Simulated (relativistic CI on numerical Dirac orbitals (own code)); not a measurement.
**Forbidden lines of Lr97+**

These numbers are calculated, not measured: Dirac-Coulomb-Breit CI, orbitals from a KLI potential per configuration, QED by a radiative potential, unscaled Slater integrals (own radial code, finite nucleus).

CI space (outside the closed core 1s2): 2s2.2p2, 2s.2p3, 2p4, 2s2.2p.3s, 2s2.2p.3p, 2s2.2p.3d, 2p3.3s, 2p3.3p, 2p3.3d, 2s.2p2.3s, 2s.2p2.3p, 2s.2p2.3d, 2s2.2p.4s, 2s2.2p.4p, 2s2.2p.4d, 2s2.2p.4f. Levels of other configurations are missing.

```tsv
λ vac (nm)	Lower	Upper	Type	A (s⁻¹)	gf	Branching (%)
0.03731	2s2.2p2 3P_0 [1]	2s2.2p.4f 3F_2 [76]	E2	4.45e+13	4.64e-03	3.2
0.03760	2s2.2p2 3P_0 [1]	2s2.2p.4p 3D_2 [69]	E2	6.42e+12	6.81e-04	3.3
0.04533	2s2.2p2 1D_2 [3]	2s.2p2.3d 3P_0 [129]	E2	1.36e+14	4.20e-03	2.1
0.04538	2s2.2p2 1D_2 [3]	2s.2p2.3d 1D_2 [126]	E2	1.19e+14	1.84e-02	2.2
0.04541	2s2.2p2 3P_0 [1]	2s.2p2.3d 3D_2 [39]	E2	1.39e+14	2.14e-02	2.3
0.04553	2s2.2p2 1D_2 [3]	2s.2p2.3d 5D_4 [119]	E2	4.15e+12	1.16e-03	3.1
0.04598	2s2.2p2 3P_1 [2]	2s.2p2.3d 3F_2 [113]	E2	3.28e+13	5.19e-03	2.1
0.04600	2s2.2p2 1D_2 [3]	2s.2p2.3d 3G_3 [114]	E2	3.00e+13	6.67e-03	2.9
0.04622	2s2.2p2 1D_2 [3]	2s.2p2.3d 3G_4 [99]	E2	7.97e+13	2.30e-02	20.7
0.04624	2s2.2p2 3P_0 [1]	2s.2p2.3d 3D_2 [37]	E2	8.10e+13	1.30e-02	7.0
0.04625	2s2.2p2 3P_1 [2]	2s.2p2.3d 5F_3 [97]	E2	5.68e+13	1.28e-02	2.7
0.04702	2s2.2p2 3P_1 [2]	2s2.2p.3p 3P_2 [81]	E2	4.47e+12	7.41e-04	4.5
0.04705	2s2.2p2 1D_2 [3]	2s2.2p.3p 3P_2 [81]	E2	1.05e+13	1.73e-03	10.5
0.04711	2s2.2p2 3P_1 [2]	2s2.2p.3p 3D_3 [79]	E2	6.85e+12	1.59e-03	7.0
0.04713	2s2.2p2 1D_2 [3]	2s2.2p.3p 1P_1 [80]	E2	1.27e+13	1.27e-03	13.0
0.04714	2s2.2p2 1D_2 [3]	2s2.2p.3p 3D_3 [79]	E2	5.12e+12	1.19e-03	5.2
0.04728	2s2.2p2 3P_1 [2]	2s2.2p.4f 3D_3 [78]	E2	4.49e+13	1.05e-02	3.4
0.04731	2s2.2p2 1D_2 [3]	2s2.2p.4f 3G_4 [77]	E2	5.03e+13	1.52e-02	3.8
0.04731	2s2.2p2 3P_0 [1]	2s2.2p.3p 3D_2 [28]	E2	1.16e+13	1.94e-03	14.8
0.04737	2s.2p3 3P°_2 [4]	2s.2p2.3p 3F°_4 [89]	E2	1.15e+13	3.47e-03	15.6
0.06484	2s2.2p2 3P_2 [6]	2s2.2p.3p 1P_1 [80]	E2	8.86e+12	1.68e-03	9.1
0.06485	2s2.2p2 3P_2 [6]	2s2.2p.3p 3D_3 [79]	E2	8.84e+12	3.90e-03	9.0
0.06494	2s2.2p2 1D_2 [3]	2s2.2p.3p 3D_2 [28]	E2	7.76e+12	2.45e-03	9.9
0.06500	2s.2p3 3P°_2 [4]	2s.2p2.3p 3P°_2 [32]	E2	7.50e+12	2.37e-03	2.0
0.06503	2s.2p3 5S°_2 [8]	2s.2p2.3p 5D°_3 [87]	E2	7.23e+12	3.21e-03	5.2
0.06505	2s.2p3 3D°_3 [9]	2s.2p2.3p 3F°_4 [89]	E2	7.30e+12	4.17e-03	9.9
0.07277	2s2.2p2 3P_2 [6]	2s2.2p.3p 3P_1 [44]	E2	9.78e+12	2.33e-03	17.8
0.07277	2s2.2p2 3P_2 [6]	2s2.2p.3p 3D_2 [43]	E2	1.37e+13	5.42e-03	27.1
0.07308	2s2.2p2 3P_1 [2]	2s2.2p.3p 3D_1 [22]	E2	9.75e+12	2.34e-03	42.3
0.07314	2s2.2p2 1D_2 [3]	2s2.2p.3p 3D_1 [22]	E2	9.76e+12	2.35e-03	42.4
```

Terms are leading LS components. Brackets give the number of a level in order of energy, since labels repeat. The list gives strong lines, with weight on those to low levels, among the lowest 200 of 274 levels, so that lines to higher ones, which can be the strongest, are missing. Levels whose partners in the same complex of configurations lie outside the list can be far off, and so can their lines. Rates are taken at the computed energies, electric ones in the length gauge.

At this charge energies of transitions that change n are usually good to better than 1 %, and those within a shell (Δn = 0) to a few per cent.

LS names give the leading component of a level, which can be under half, so a name can repeat, a term be missing and a line seem to break the LS rules.

The calculation behind this took 1.1 s of wall time on one thread (processor not recorded).
